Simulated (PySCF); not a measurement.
**Finite-field polarisability of C⁺ (carbon, charge +1)**

[He] 2s2 2p1, 2P determinant. All numbers are calculated (PySCF 2.14, the non-relativistic Hamiltonian (point nucleus), in aug-cc-pwCVQZ (9s8p6d4f2g, 109 functions)). Frozen: 1s2. Energy changes in a uniform field (μhartree):

| axis | F (au) | HF | MP2 | CCSD | CCSD(T) |
| --- | --- | --- | --- | --- | --- |
| x | 0.0056 | -100.104 | -89.067 | -88.958 | -88.969 |
| x | 0.0112 | -400.399 | -356.487 | -355.901 | -355.941 |
| y | 0.0057 | -99.992 | -94.615 | -91.541 | -91.507 |
| y | 0.0114 | -400.030 | -378.552 | -366.273 | -366.136 |

By symmetry the remaining axis equals x.

Derive α along x at CCSD(T) from the two fields.

With ΔE = −αF²/2 − γF⁴/24, α = −(16 ΔE(F) − ΔE(2F))/(6F²) = 5.674 bohr³.

And the mean polarisability at each level?

The components xx, yy, zz at CCSD(T) are 5.674, 5.632, 5.674, the third axis being equal by symmetry to one of the two computed. Means: HF 6.308, MP2 5.727, CCSD 5.660, CCSD(T) 5.660 bohr³.

Time and hardware: a run of the PySCF calculation behind this took 2.2 min of wall time on one thread of AMD EPYC 9R45. The host was shared with other jobs. Work shared with other runs, such as the integrals, isn't counted.
